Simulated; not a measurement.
Values are calculated unless marked as measured or tabulated.
All-electron atom: Nd XLVII in [He] 2s2 2p4 3s2 3p4 (not the ground configuration). Code: a radial shooting solver on a logarithmic mesh with Libxc functionals. Model: scalar-relativistic Kohn-Sham, BLYP, spin-polarised, spherical densities, finite nucleus; open shells are filled with parallel spins first (spin-orbit coupling, left out, can overturn this in heavy ions); Fermi nuclear charge, rms radius 4.9123 fm.

Local quantities along the radius. ELF = 1/(1 + alpha^2) is the electron localisation function; alpha = (tau - tau_W)/tau_unif compares the Pauli kinetic energy density with that of the uniform gas (summed over spins). tau is taken from the large components.

r (bohr)	ELF	alpha
0.00144	1.000	0.01758
0.001787	1.000	0.01830
0.002218	1.000	0.01945
0.002753	1.000	0.02116
0.003417	0.999	0.02367
0.00424	0.999	0.02737
0.005263	0.999	0.03292
0.006531	0.998	0.04150
0.008106	0.997	0.05538
0.01006	0.994	0.07905
0.01249	0.985	0.1221
0.0155	0.959	0.2057
0.01923	0.876	0.3762
0.02387	0.662	0.7145
0.02963	0.394	1.240
0.03677	0.289	1.568
0.04563	0.388	1.257
0.05664	0.627	0.7712
0.07029	0.786	0.5218
0.08794	0.773	0.5426
0.1091	0.441	1.125
0.1355	0.128	2.612
0.1681	0.261	1.681
0.2086	0.755	0.5694
0.259	0.889	0.3527
0.3214	0.848	0.4240
0.3989	0.586	0.8406
0.495	0.120	2.711
0.6144	0.004	15.13
0.7625	0.000	162.3

On this mesh the ELF has minima near r = 0.037, 0.14 bohr, which separate the shells, and maxima near 0.079 (0.81), 0.26 (0.89).

Cost: the calculation behind this needed 0.15 s (wall time) on one thread (processor not recorded).
